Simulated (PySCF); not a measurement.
Simulated absorption spectrum

Compound: C6H9ClO.
Numbering: `[CH3:1][C@H:2]1[CH2:3][C@@H:4]([C:5](=[O:6])[Cl:7])[CH2:8]1` (hydrogens: H9, H10, H11 on C1; H12 on C2; H13, H14 on C3; H15 on C4; H16, H17 on C8)

The calculation used TDDFT B3LYP/def2-SVPD, vertical, gas phase, core orbitals frozen in the response in PySCF 2.14.0, density-fitted response routines. Isolated species at its GFN2-xTB geometry (one conformer only).

Broadening: Gaussians 0.5 eV wide at half height, area fixed by f = 4.319×10⁻⁹ ∫ε dν̃. The width is an assumption, not a result. The curve ends short of the highest state used, and states not computed would add to its high-energy end.

(E (eV), ε (L mol⁻¹ cm⁻¹)): (4.39, 0), (4.49, 1), (4.58, 3), (4.67, 7), (4.76, 17), (4.85, 33), (4.94, 55), (5.03, 75), (5.12, 86), (5.21, 83), (5.31, 65), (5.40, 45), (5.49, 31), (5.58, 32), (5.67, 50), (5.76, 85), (5.85, 129), (5.94, 170), (6.04, 208), (6.13, 262), (6.22, 390), (6.31, 650), (6.40, 1058), (6.49, 1551), (6.58, 2006), (6.67, 2302), (6.76, 2393), (6.86, 2294), (6.95, 2104), (7.04, 1899)

Question: Locate the maxima and give the states behind the curve.

Answer: 241 nm (5.14 eV), ε about 87, made up of S1 (100%); 183 nm (6.76 eV), ε about 2400, made up of S3 (13%), S4 (45%) and S5 (36%) (ε in L mol⁻¹ cm⁻¹; maxima over ε = 5, shares over 10%). The states used: S1 5.14 eV (f 0.0016); S2 6.01 eV (f 0.0031); S3 6.57 eV (f 0.0083); S4 6.65 eV (f 0.023); S5 6.89 eV (f 0.020); S6 7.15 eV (f 0.015); S7 7.62 eV (f 0.0053); S8 7.64 eV (f 0.094).

Question: Does any computed singlet lie in the visible range?

Answer: No computed singlet lies in the visible range (380 to 750 nm); the lowest, at 241 nm, stands 1.88 eV above its violet end (3.26 eV).

Question: What would ε be at 6.76 eV, the highest of these maxima, with half the width (0.25 eV)?

Answer: About 2530 L mol⁻¹ cm⁻¹ against 2390, a factor of about 1.1; a lone state at its own centre would give exactly 2.

Question: On this curve, what absorbance would a 10⁻⁵ mol/L sample give at 193 nm over a 1 cm path?

Answer: 193 nm is 6.424 eV, where ε is about 1200 L mol⁻¹ cm⁻¹, so A = ε c l ≈ 0.012 (Beer–Lambert, with the gas-phase spectrum and the assumed width).

On an Arm Neoverse V1 with one thread (shared host), this took 66 s wall.
